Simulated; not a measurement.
C2H9NOSi (`CN[SiH](C)O`). Charge 0, multiplicity 1.

Z-matrix (Å, degrees):
```
C
N 1 1.445
H 1 1.093 2 109.7
H 1 1.097 2 113.0 3 119.7
H 1 1.095 2 111.8 3 -118.3
Si 2 1.710 1 126.0 3 -15.6
H 2 1.006 1 114.6 3 175.3
O 6 1.653 2 112.0 1 65.8
C 6 1.857 2 114.4 1 -51.5
H 6 1.491 2 103.7 1 -173.8
H 8 0.958 6 115.8 2 50.0
H 9 1.093 6 110.8 2 57.8
H 9 1.092 6 110.8 2 177.3
H 9 1.092 6 110.8 2 -62.2
```

Problem. What are the harmonic wavenumbers in cm⁻¹ at PBE0-D4/def2-TZVP (finite differences of forces, unscaled)? (Estimate.)

Solution. The calculation gave: 57, 83, 138, 169, 236, 256, 322, 378, 422, 666, 706, 750, 777, 834, 858, 926, 933, 1106, 1143, 1163, 1278, 1412, 1446, 1448, 1463, 1485, 1518, 2188, 3010, 3051, 3062, 3109, 3133, 3140, 3648, 3917.

Problem. Is this a minimum?

Solution. Yes, all 36 modes are real.

Problem. Give the ideal-gas thermochemistry at 298.15 K and 1 bar (rigid rotor, harmonic oscillator; point group C1, symmetry number 1).

Solution. Zero-point energy 300.4 kJ/mol; H(298) − E = 325.1 kJ/mol; entropy 370.4 J/(mol·K), of which translation 165.1, rotation 111.5, vibration 93.8; G(298) − E = 214.7 kJ/mol. Modes under 100 cm⁻¹ are hindered rotations or soft bends, so the harmonic entropy is rough.

Problem. And at 400, 500, 600, 800 and 1000 K?

Solution. 
```tsv
T (K)	H − E (kJ/mol)	S (J/mol/K)	G − E (kJ/mol)
400	339.5	411.7	174.8
500	356.1	448.6	131.8
600	374.7	482.5	85.2
800	416.8	542.9	-17.5
1000	464.0	595.4	-131.5
```

Wall-clock times of runs on this molecule (14 atoms): PBE0-D4/def2-TZVP relaxation, 37 s; PBE0-D4/def2-TZVP vibrational analysis, 3.7 min. They ran on 4 threads of Arm Neoverse V1 (where recorded). Some hosts were shared with other jobs. The program was a development build.
